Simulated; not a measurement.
Consider the hydrogenolysis of the Si–B bond: `B[SiH2]C=N` + H₂ → `N=C[SiH3]` + BH₃.

Program: an electronic-structure code. Geometries: PBE0-D4/def2-TZVP. ΔE: electronic, gas phase. CCSD(T)/CBS adds triple-zeta CCSD(T) − MP2 to the extrapolated MP2 energy (def2 sets, frozen cores). This one scheme is used for every species. DFT in def2-TZVPP. B3LYP here is the variant with VWN-RPA as its local correlation; programs differ in this. HSE06 is defined as in plane-wave codes. Each species was taken in one conformer, which may not be the lowest.

| level | ΔE (kJ/mol) | difference from CCSD(T)/CBS |
| --- | --- | --- |
| PBE-D4 | -15.3 | 18.3 |
| CAM-B3LYP-D4 | -39.6 | -6.0 |
| ωB97X-V | -35.3 | -1.7 |
| r2SCAN | -24.2 | 9.4 |
| B3LYP | -39.5 | -5.9 |
| r2SCANh | -27.4 | 6.2 |
| HSE06 | -28.5 | 5.1 |
| BHLYP | -48.7 | -15.1 |
| CCSD/def2-SVP | -48.6 | -15.0 |
| HF/def2-TZVPP | -64.7 | -31.1 |
| CCSD(T)/CBS | -33.6 | 0 |

Largest T1 diagnostic among the species: 0.014.

From r2SCAN to r2SCAN0 (25 % exact exchange), in def2-TZVPP and without D4, ΔE moves by −7.4 kJ/mol. Leaving LDA and LC-ωPBE aside and taking each functional with its dispersion term where it has one, the values, not all of them listed here, spread over 29.0 kJ/mol, from BHLYP-D4 to revPBE-D4. LDA lies +5.9 kJ/mol from PBE without D4. The D4 term adds +6.2 kJ/mol with B3LYP and +3.4 kJ/mol with PBE0; it sums over pairs of atoms, weighted by their polarisabilities, and B3LYP, whose exchange is more repulsive, gets the larger term.

CCSD(T)/CBS has its own doubt, a few kJ/mol and more with outer-core shells, so smaller differences from it don't rank the levels.

Wall times of runs on species here (2 to 10 atoms): CCSD(T)/def2-SVP single point (4 runs), 0.1 to 2.6 s each; BHLYP-D4/def2-TZVPP single point (4 runs), 0.1 to 2.7 s each; LC-wPBE/def2-TZVPP single point (2 runs), 1.6 to 2.6 s each; PBE0-D4/def2-TZVP vibrational analysis (4 runs), 0.15 s to 2 min each. They ran on 2 threads of Arm Neoverse V2 (where recorded). Some hosts were shared with other jobs. The program was a development build.
